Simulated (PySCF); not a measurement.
Ligands exchanged one at a time, Sn Cl-OCH3. All species are isolated molecules in the gas phase. One relaxed conformer stands for each flexible species; it need not be the lowest. Strings in code marks are SMILES.

Level of theory: TPSSh-D3(BJ)/def2-TZVP // PBE0-D3(BJ)/def2-SVP in PySCF. Excitations are Tamm–Dancoff values on a coarser integration grid. The basis has no diffuse functions, so Rydberg states are missing or too high.

```json
[
 {"species": "1 of 4 Cl replaced by OCH3", "S1 excitation (TDA) (eV)": "3.89", "T1 excitation (TDA) (eV)": "3.57"},
 {"species": "2 of 4 Cl replaced by OCH3 (`C[O][Sn]([Cl])([Cl])[O]C` (C–O–Sn–Cl torsion 65°, Cl–Sn–O–C torsion -168°))", "S1 excitation (TDA) (eV)": "4.09", "T1 excitation (TDA) (eV)": "3.76"},
 {"species": "3 of 4 Cl replaced by OCH3 (`C[O][Sn]([Cl])([O]C)[O]C`)", "S1 excitation (TDA) (eV)": "4.34", "T1 excitation (TDA) (eV)": "3.96"},
 {"species": "4 of 4 Cl replaced by OCH3 (`C[O][Sn]([O]C)([O]C)[O]C`)", "S1 excitation (TDA) (eV)": "4.45", "T1 excitation (TDA) (eV)": "–"}
]
```
